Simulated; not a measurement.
C28H34, a nanocrystal cut from hexagonal diamond, relaxed as a singlet with RKS PBE-D4/def2-SVP, starting from the GFN2-xTB geometry. Force threshold 0.03 eV/Å.

Single mean-field runs in def2-SVP are fitted with def2-universal-jkfit.

Start:

Cartesian coordinates in Å:
```
C -1.371 -0.669 -3.095
C -1.156 0.839 -3.069
C 1.339 0.755 -2.692
C -0.010 1.240 -2.136
C -1.491 -1.235 -1.678
C -2.787 -0.737 -1.011
C 1.046 -1.393 -1.403
C 1.982 -0.224 -1.719
C -0.277 -0.852 -0.805
C -0.204 0.683 -0.710
C -2.457 0.062 0.243
C -1.503 1.217 -0.065
C 2.307 0.504 -0.415
C 0.998 1.064 0.189
C 1.086 2.586 0.364
C -1.182 1.977 1.222
C -0.233 3.136 0.925
C 1.761 -2.343 -0.444
C -0.486 -1.421 0.609
C -1.780 -0.873 1.239
C 2.038 -1.604 0.863
C 3.006 -0.468 0.533
C 0.723 -1.064 1.484
C 0.767 0.464 1.584
C -1.459 -0.144 2.539
C -0.526 1.015 2.208
C 0.514 -1.645 2.887
C -0.781 -1.105 3.512
H -2.282 -0.903 -3.651
H -0.545 -1.150 -3.621
H -0.932 1.196 -4.077
H -2.075 1.335 -2.755
H 1.202 0.275 -3.662
H 2.017 1.598 -2.846
H -0.012 2.333 -2.084
H -1.518 -2.329 -1.750
H -3.360 -0.121 -1.705
H -3.422 -1.582 -0.734
H 0.839 -1.942 -2.327
H 2.908 -0.612 -2.158
H -3.380 0.462 0.679
H -2.000 1.913 -0.748
H 2.988 1.333 -0.638
H 1.331 3.063 -0.585
H 1.909 2.801 1.050
H -2.112 2.368 1.651
H -0.704 3.815 0.212
H -0.054 3.699 1.843
H 2.707 -2.660 -0.890
H 1.173 -3.246 -0.274
H -0.575 -2.509 0.542
H -2.463 -1.701 1.462
H 2.518 -2.289 1.570
H 3.891 -0.877 0.041
H 3.351 0.039 1.434
H 1.602 0.751 2.229
H -2.384 0.240 2.984
H -0.295 1.559 3.130
H 0.478 -2.735 2.821
H 1.372 -1.383 3.510
H -1.467 -1.922 3.742
H -0.570 -0.583 4.447
```

```json
{"step": "1", "energy (eV)": "-29535.9075", "largest force component (eV/Å)": "0.624", "SCF passes": "20"}
{"step": "2", "energy (eV)": "-29536.2010", "largest force component (eV/Å)": "0.188", "SCF passes": "19"}
{"step": "3", "energy (eV)": "-29536.2351", "largest force component (eV/Å)": "0.061", "SCF passes": "20"}
{"step": "4", "energy (eV)": "-29536.2367", "largest force component (eV/Å)": "0.012", "SCF passes": "21"}
```

Force components are those of the run's own axes.

End:

```xyz
62

C    -1.376   -0.669   -3.118
C    -1.168    0.848   -3.088
C     1.358    0.768   -2.707
C    -0.012    1.252   -2.155
C    -1.505   -1.242   -1.698
C    -2.813   -0.743   -1.013
C     1.069   -1.408   -1.422
C     2.008   -0.221   -1.739
C    -0.281   -0.866   -0.816
C    -0.209    0.692   -0.718
C    -2.489    0.057    0.250
C    -1.532    1.227   -0.053
C     2.341    0.496   -0.419
C     1.013    1.075    0.192
C     1.092    2.603    0.361
C    -1.198    2.002    1.233
C    -0.243    3.161    0.917
C     1.774   -2.369   -0.454
C    -0.490   -1.429    0.614
C    -1.805   -0.874    1.259
C     2.064   -1.629    0.860
C     3.033   -0.480    0.543
C     0.732   -1.081    1.499
C     0.769    0.464    1.593
C    -1.474   -0.145    2.569
C    -0.545    1.029    2.227
C     0.518   -1.660    2.907
C    -0.783   -1.105    3.547
H    -2.283   -0.924   -3.707
H    -0.529   -1.155   -3.648
H    -0.966    1.232   -4.110
H    -2.104    1.348   -2.761
H     1.232    0.296   -3.704
H     2.044    1.628   -2.858
H    -0.012    2.361   -2.090
H    -1.527   -2.352   -1.766
H    -3.405   -0.120   -1.715
H    -3.463   -1.601   -0.742
H     0.852   -1.949   -2.367
H     2.948   -0.617   -2.183
H    -3.425    0.460    0.696
H    -2.036    1.927   -0.755
H     3.027    1.342   -0.643
H     1.358    3.081   -0.604
H     1.935    2.825    1.049
H    -2.140    2.399    1.671
H    -0.724    3.840    0.182
H    -0.071    3.763    1.834
H     2.727   -2.722   -0.905
H     1.162   -3.277   -0.281
H    -0.576   -2.533    0.542
H    -2.491   -1.719    1.484
H     2.540   -2.327    1.581
H     3.952   -0.884    0.066
H     3.368    0.035    1.466
H     1.618    0.754    2.244
H    -2.414    0.244    3.020
H    -0.300    1.579    3.161
H     0.487   -2.769    2.836
H     1.405   -1.415    3.530
H    -1.479   -1.929    3.807
H    -0.562   -0.572    4.495
```

By distances, no bond broke or formed. The bond that changes most is C10–C12, from 1.55 to 1.57 Å (atoms count from 1).

No frequencies were taken in this run, so the end may be a saddle point.

It took 30 s on 2 threads of AMD EPYC 7R13 on a shared host and a share (18 GiB) of an NVIDIA H100 80GB HBM3, peak host memory 1.1 GiB.
